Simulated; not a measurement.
Pm+, configuration [Kr] 4d10 4f5 5s1.5 5p6 6s1 5d0.5 (fractional occupations, a model configuration). Method: scalar-relativistic Kohn-Sham, LDA (Slater exchange, Perdew-Zunger correlation), spin-unpolarised, spherical densities, point nucleus; computed with a radial shooting solver on a logarithmic mesh with Libxc functionals.

X-ray form factor f0, the Fourier transform of the density (f0(0) = 60):

| sin(theta)/lambda (1/angstrom) | f0 (electrons) |
|---|---|
| 0.05 | 58.935 |
| 0.1 | 56.291 |
| 0.15 | 52.990 |
| 0.2 | 49.559 |
| 0.25 | 46.217 |
| 0.3 | 43.087 |
| 0.4 | 37.668 |
| 0.5 | 33.267 |
| 0.6 | 29.586 |
| 0.8 | 23.803 |
| 1 | 19.847 |
| 1.25 | 16.718 |
| 1.5 | 14.507 |
| 2 | 10.729 |

Time and hardware: the run behind this took 0.22 s of wall time on one thread (processor not recorded).
